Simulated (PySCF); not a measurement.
## The 21-electron isoelectronic series, spin-free X2C

Calculated with PySCF 2.14 from differences of total energies of unrestricted determinants, without spin-orbit coupling. Each ion has its own even-tempered basis scaled to its charge (17s13p7d4f3g for the first); frozen: [Ne]. Ionisation energies in eV.

| ion | configuration | UHF | LDA | PBE | PBE0 | r2SCAN | MP2 (outer shells) | NIST (with spin-orbit, Breit and QED) |
| --- | --- | --- | --- | --- | --- | --- | --- | --- |
| Ra⁶⁷⁺ | [Ar] 3d3 (4F) | 7815.4 | 7812.8 | 7813.4 | 7814.3 | 7816.5 | 7815.4 | 7890 ± 40 (t) |
| Ac⁶⁸⁺ | [Ar] 3d3 (4F) | 8038.6 | 8036.0 | 8036.6 | 8037.5 | 8039.7 | 8038.7 | 8120 ± 50 (t) |
| Pa⁷⁰⁺ | [Ar] 3d3 (4F) | 8494.9 | 8492.1 | 8492.7 | 8493.7 | 8496.0 | 8495.0 | 8590 ± 60 (t) |
| U⁷¹⁺ | [Ar] 3d3 (4F) | 8727.9 | 8725.0 | 8725.7 | 8726.7 | 8729.0 | 8727.9 | 8830 ± 60 (t) |
| Np⁷²⁺ | [Ar] 3d3 (4F) | 8964.1 | 8961.1 | 8961.8 | 8962.8 | 8965.2 | 8964.2 | 9070 ± 70 (t) |
| Pu⁷³⁺ | [Ar] 3d3 (4F) | 9203.6 | 9200.5 | 9201.3 | 9202.3 | 9204.7 | 9203.7 | 9310 ± 90 (t) |
| Am⁷⁴⁺ | [Ar] 3d3 (4F) | 9446.4 | 9443.2 | 9444.0 | 9445.0 | 9447.4 | 9446.4 | 9560 ± 90 (t) |
| Cm⁷⁵⁺ | [Ar] 3d3 (4F) | 9692.4 | 9689.2 | 9690.0 | 9691.1 | 9693.5 | 9692.5 | 9820 ± 100 (t) |
| Bk⁷⁶⁺ | [Ar] 3d3 (4F) | 9941.8 | 9938.4 | 9939.2 | 9940.3 | 9942.8 | 9941.8 | 10070 ± 110 (t) |

Interpolate the row of Th⁶⁹⁺.

configuration [Ar] 3d3 (4F); UHF 8265.2; LDA 8262.4; PBE 8263.1; PBE0 8264.0; r2SCAN 8266.3; MP2 (outer shells) 8265.2; NIST (with spin-orbit, Breit and QED) 8350 ± 50 (t).

Each ion has its own basis, so a series isn't perfectly smooth.

NIST values marked (s) are semi-empirical, (t) theoretical. Open shells are high-spin determinants of the terms that Hund's rules give; for the heavier ions, far from LS coupling, these are not the ground levels.

Spin-orbit coupling of the open shells is absent from the calculated values and included in NIST's; it grows fast with Z.
